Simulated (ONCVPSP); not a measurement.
**Ranking ONCV potentials for Ra**

All share these settings but for the change named:

* Element: Ra (Z = 88)
* Generator: ONCVPSP 4.0.1
* Type: optimised norm-conserving Vanderbilt (ONCV)
* Functional: PW91
* Relativity: fully relativistic
* Frozen core: [Xe] 4f14 5d10
* Valence charge: 10
* Reference configuration: 6s2 6p6 7s1 (charge +1)
* Partial waves: 6s+7s: rc 3.10 bohr, ncon 4, nbas 9, qcut 3.8 1/bohr, 2 projectors; 6p: rc 3.30 bohr, ncon 3, nbas 7, qcut 4.6 1/bohr, 2 projectors, debl 2.1 Ha; d scattering state at 0.04 Ha: rc 3.00 bohr, ncon 4, nbas 8, qcut 2.9 1/bohr, 2 projectors, debl 3 Ha
* Local potential: polynomial inside 2.55 bohr (lpopt 4, dvloc0 -1 Ha)
* Core correction: none

Open shells are filled in proportion to 2j + 1.

In the d channel the program set the typed energies aside and used 0.050, 3.050 Ha (j = l + 1/2; the other j can differ).

Test errors are all-electron minus pseudo excitation energies from the reference, over 6s2 6p6 7s2; 6s2 6p6 7s0; 6s2 6p6 7s1.5; 6s2 6p6 7s0 7p1. None of these files shows a bound ghost.

The base gives 8.7 meV.

Of 9 variants that were run, those that failed, showed a ghost or another fault, or gave nearly equal values are left out.

A variant can come out equal or close to the base, since the largest error may sit in a test that the change hardly touches while other tests move.

Q: Rank these variants by their largest absolute test error, smallest first.
A. s: qcut 5.2; p: qcut 6.3; d: qcut 4
B. s: qcut 4.1; p: qcut 4.9; d: qcut 3.1
C. s: qcut 4.5; p: qcut 5.4; d: qcut 3.4
D. s: qcut 3.7; p: qcut 4.5; d: qcut 2.8
E. s: qcut 3.3; p: qcut 3.9; d: qcut 2.5

A: A (4.4 meV), C (5.0 meV), B (6.7 meV), D (9.6 meV), E (13.8 meV).

Run times: 6 timed runs behind this took 7.2 to 7.5 s of wall time each (median 7.3 s), on one thread (processor not recorded).
